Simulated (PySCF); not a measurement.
Frontier levels across methods

2,3,3,3-tetrafluoropropene, C₃H₂F₄.
Numbering: `[CH2:1]=[C:2]([F:3])[C:4]([F:5])([F:6])[F:7]` (hydrogens: H8, H9 on C1)

Structure used (PBE0-D3(BJ)/def2-SVP), in Å, numbered top down from 1:
```xyz
9
C3H2F4 angstrom
C      1.165    0.056   -0.839
C      0.278    0.474    0.051
F      0.344    1.656    0.649
C     -0.924   -0.306    0.518
F     -2.048    0.356    0.247
F     -0.879   -0.499    1.835
F     -0.985   -1.494   -0.078
H      2.006    0.693   -1.119
H      1.055   -0.927   -1.295
```

Basis pcSseg-2 throughout (PySCF), one geometry. Isolated species at its PBE0-D3(BJ)/def2-SVP geometry, gas phase.

Problem. How do the orbital energies, the gap and the dipole change with the method?

Solution. 
```json
{"method": "B97-D", "kind": "GGA", "HOMO (eV)": "-7.18", "LUMO (eV)": "-1.71", "gap (eV)": "5.47", "μ (D)": "1.94", "SCF cycles": "16"}
{"method": "PBE", "kind": "GGA", "HOMO (eV)": "-7.23", "LUMO (eV)": "-1.81", "gap (eV)": "5.42", "μ (D)": "1.92", "SCF cycles": "16"}
{"method": "BP86", "kind": "GGA", "HOMO (eV)": "-7.32", "LUMO (eV)": "-1.89", "gap (eV)": "5.43", "μ (D)": "1.92", "SCF cycles": "15"}
{"method": "LDA", "kind": "LDA", "HOMO (eV)": "-7.46", "LUMO (eV)": "-2.10", "gap (eV)": "5.37", "μ (D)": "2.02", "SCF cycles": "15"}
{"method": "BHandHLYP", "kind": "global hybrid", "HOMO (eV)": "-9.72", "LUMO (eV)": "0.26", "gap (eV)": "9.98", "μ (D)": "2.33", "SCF cycles": "13"}
{"method": "CAM-B3LYP", "kind": "range-separated hybrid", "HOMO (eV)": "-9.97", "LUMO (eV)": "0.30", "gap (eV)": "10.27", "μ (D)": "2.21", "SCF cycles": "13"}
{"method": "wB97X-D", "kind": "range-separated hybrid", "HOMO (eV)": "-10.42", "LUMO (eV)": "1.05", "gap (eV)": "11.47", "μ (D)": "2.12", "SCF cycles": "14"}
{"method": "LC-wPBE", "kind": "range-separated hybrid", "HOMO (eV)": "-11.34", "LUMO (eV)": "1.53", "gap (eV)": "12.87", "μ (D)": "2.17", "SCF cycles": "13"}
```

The HOMO spans 4.16 eV, from B97-D down to LC-wPBE, and the gap runs from 5.37 eV (LDA) to 12.87 eV (LC-wPBE). The dipole ranges from 1.92 D (PBE) to 2.33 D (BHandHLYP). This basis has no diffuse functions.

The vertical ΔSCF ionisation energy at wB97X-D/def2-SVPD is 11.10 eV; −ε(HOMO) comes closest to it with LC-wPBE (11.34 eV).

Run times: 9 timed runs behind this (inputs of 9 atoms) took 27 to 43 s of wall time each (median 35 s), on one thread of Arm Neoverse V2 (where recorded). Among them: BHandHLYP/pcSseg-2 NMR shielding, 27 s; wB97X-D/pcSseg-2 NMR shielding, 34 s; BP86/pcSseg-2 NMR shielding, 34 s; B97-D/pcSseg-2 NMR shielding, 36 s; PBE/pcSseg-2 NMR shielding, 37 s; TDDFT wB97X-D/def2-SVPD, 43 s. This isn't a like-for-like benchmark. Some hosts were shared with other jobs, which can slow a run.
